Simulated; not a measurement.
Input:

Input:
```yaml
crystal:
  periodic: [false, false, false]
  atoms:
    - {symbol: In, position_ang: [-0.00000000, -0.00000000, -1.75533115]}
    - {symbol: I, position_ang: [0.00000000, 0.00000000, 1.62285333]}
basis:
  gaussian:
    orbitals: def2-TZVPD
hamiltonian:
  xc: {name: wB97M-V}
total_charge: 1
magnetization: {spin_polarized: true, initial_magnetization: 1}
output: {forces: true}
```

Question: Predict the final energy.

Answer: -487.53744 Eh (wB97M-V/def2-TZVPD). The basis has 115 functions.
